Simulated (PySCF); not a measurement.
Several orderings of computed values.

Each SMILES stands for a single optimised conformer of the isolated species, non-relativistic unless stated. Electronic properties by PySCF.

The conformers computed, where there is a choice (atom-mapped SMILES and torsion angles):
- `[CH2:1]=[N:2][SiH2:3][c:4]1[cH:5][cH:6][cH:7][c:8]([F:9])[cH:10]1`: C1–N2–Si3–C4 128°, N2–Si3–C4–C5 15°
- `[F:1]/[CH:2]=[C:3](\[F:4])[CH2:5][F:6]`: C2–C3–C5–F6 2°
- `[F:1]/[CH:2]=[C:3](/[F:4])[CH2:5][F:6]`: C2–C3–C5–F6 115°
- `[F:1][CH2:2][C:3]#[C:4][SiH2:5][n:6]1[cH:7][cH:8][cH:9][cH:10]1`: C4–Si5–N6–C7 -45°
- `[CH3:1][CH2:2][C:3]([CH3:4])([CH3:5])[O:6][CH:7]=[O:8]`: C1–C2–C3–C4 -61°, C2–C3–O6–C7 61°, C3–O6–C7–O8 0°

(1) Rank by vertical ionisation energy, lowest first (ΔSCF CAM-B3LYP/def2-SVPD at PBE0-D3(BJ)/def2-SVP geometries).
A. `C=N[SiH2]c1cc(ccc1)F`
B. `F/C=C(\F)CF`
C. `CC#Cc1c(F)ccn1[SiH3]`
D. `FCC#C[SiH2]n1cccc1`
E. `F/C=C(/F)CF`

(2) Give the two extremes of that set in kJ/mol.

(3) Rank by electronic spatial extent ⟨r²⟩ about the centre of nuclear charge, highest first (CAM-B3LYP/def2-SVPD at PBE0-D3(BJ)/def2-SVP geometries).
A. `CCC(C)(C)OC=O`
B. `c1n([SiH2]C#CCF)ccc1`
C. `C1OCOCO1`
D. `C=N[SiH2]c1cccc(F)c1`

(4) Rank by HOMO–LUMO gap, lowest first (CAM-B3LYP/def2-SVPD at PBE0-D3(BJ)/def2-SVP geometries).
A. `F/C=C(/F)CF`
B. `C=N[SiH2]c1cccc(F)c1`
C. `FCC#C[SiH2]N1C=CC=C1`
D. `CC#Cc1c(F)ccn1[SiH3]`
E. `C(C)(CC)(OC=O)C`
F. `C1OCOCO1`

(5) Give the two extremes of that set in kcal/mol.

(6) Rank by lowest singlet excitation, highest first (TDDFT CAM-B3LYP/def2-SVPD at PBE0-D3(BJ)/def2-SVP geometries).
A. `CCC(C)(C)OC=O`
B. `F/C=C(\F)CF`
C. `F/C=C(/F)CF`
D. `CC#Cc1c(F)ccn1[SiH3]`
E. `FCC#C[SiH2]n1cccc1`
F. `C1OCOCO1`
G. `c1c(cc(cc1)F)[SiH2]N=C`

(7) Rank by lowest triplet excitation (Tamm–Dancoff), lowest first (TDA CAM-B3LYP/def2-SVPD at PBE0-D3(BJ)/def2-SVP geometries).
A. `F/C(CF)=C\F`
B. `c1cn(cc1)[SiH2]C#CCF`
C. `CCC(C)(C)OC=O`
D. `C=N[SiH2]c1cccc(F)c1`
E. `C1OCOCO1`

(8) Give the two extremes of that set in kJ/mol.

(9) Rank by static isotropic polarisability, lowest first (CAM-B3LYP/def2-SVPD at PBE0-D3(BJ)/def2-SVP geometries).
A. `F/C=C(\F)CF`
B. `C1OCOCO1`
C. `CC#Cc1c(F)ccn1[SiH3]`
D. `FCC#C[SiH2]N1C=CC=C1`
E. `CCC(C)(C)OC=O`

Answers

(1) C (7.70 eV), D (8.23 eV), A (9.12 eV), B (10.12 eV), E (10.42 eV).

(2) `CC#Cc1c(F)ccn1[SiH3]`: 743 kJ/mol; `F/C=C(/F)CF`: 1005 kJ/mol.

(3) B (2588 bohr²), D (2124 bohr²), A (995 bohr²), C (448 bohr²).

(4) C (7.71 eV), D (7.84 eV), B (8.44 eV), A (9.82 eV), E (10.71 eV), F (11.03 eV).

(5) `FCC#C[SiH2]n1cccc1`: 178 kcal/mol; `C1OCOCO1`: 254 kcal/mol.

(6) F (8.08 eV), C (7.02 eV), B (6.51 eV), A (5.77 eV), E (5.40 eV), D (5.16 eV), G (4.09 eV).

(7) D (3.47 eV), B (4.12 eV), A (4.42 eV), C (5.23 eV), E (7.78 eV).

(8) `C=N[SiH2]c1cccc(F)c1`: 335 kJ/mol; `C1OCOCO1`: 751 kJ/mol.

(9) A (40.1 au), B (47.2 au), E (79.5 au), D (113.8 au), C (120.3 au).

Run times: 7 timed runs behind this (TDDFT CAM-B3LYP/def2-SVPD; inputs of 9 to 20 atoms) took 61 s to 19 min of wall time each (median 7.7 min), on one thread of various AMD EPYC, Arm Neoverse and Intel Xeon processors (where recorded). Some hosts were shared with other jobs, which can slow a run.
